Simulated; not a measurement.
Reactions of CH₁₀BNSi₂, SMILES `BN([SiH3])[SiH2]C`.

Computed with an electronic-structure code on PBE0-D4/def2-TZVP structures; ΔE is electronic, products minus reactants. CCSD(T)/CBS adds triple-zeta CCSD(T) − MP2 to the extrapolated MP2 energy (def2 sets, frozen cores). This one scheme is used for every species. No spin–orbit coupling; open shells (•) take unrestricted orbitals. For Ge outer-core shells are correlated without core-valence functions, which leaves a few kJ/mol of doubt a bond. Scalar relativity is left out up to krypton. Each species was taken in one conformer, which may not be the lowest.

Order these by ΔE at CCSD(T)/CBS, lowest first. (Estimate.)
A. `BN([SiH3])[SiH2]C` + `C[SiH](O)F` → `BO[SiH](C)F` + `C[SiH2]N[SiH3]`
B. `BN([SiH3])[SiH2]C` + `C#C[O][GeH2][CH3]` → `C#C[O][GeH2][SiH3]` + `BN(C)[SiH2]C`
C. `BN([SiH3])[SiH2]C` + `N=C(O)Cl` → `BOC(=N)Cl` + `C[SiH2]N[SiH3]`
D. `BN([SiH3])[SiH2]C` → `CB(N)[SiH2][SiH3]`
E. `BN([SiH3])[SiH2]C` + `C=C=C(O)Cl` → `C=C=C(Cl)O[SiH3]` + `BN[SiH2]C`
F. `BN([SiH3])[SiH2]C` + `S[SiH2]Cl` → `C[SiH2]S[SiH2]Cl` + `BN[SiH3]`
G. `BN([SiH3])[SiH2]C` + silanol → `C[SiH2]O[SiH3]` + `BN[SiH3]`
H. `BN([SiH3])[SiH2]C` → `[CH3]`• + `BN([SiH2])[SiH3]`•

G (-63.8 kJ/mol), E (-41.5 kJ/mol), F (-17.8 kJ/mol), A (-7.2 kJ/mol), C (+27.7 kJ/mol), D (+92.6 kJ/mol), B (+103.1 kJ/mol), H (+402.0 kJ/mol).

Largest T1 diagnostic: 0.015, for `BN([SiH2])[SiH3]`•.

Wall times of runs on species here: PBE0-D4/def2-TZVP vibrational analysis (16 runs), 3.1 s to 6.1 min each. They ran on 2 to 4 threads of various AMD EPYC, Arm Neoverse and Intel Xeon processors (where recorded), plus one NVIDIA H100 GPU for one of the runs. Some shared hosts and GPUs; development build.
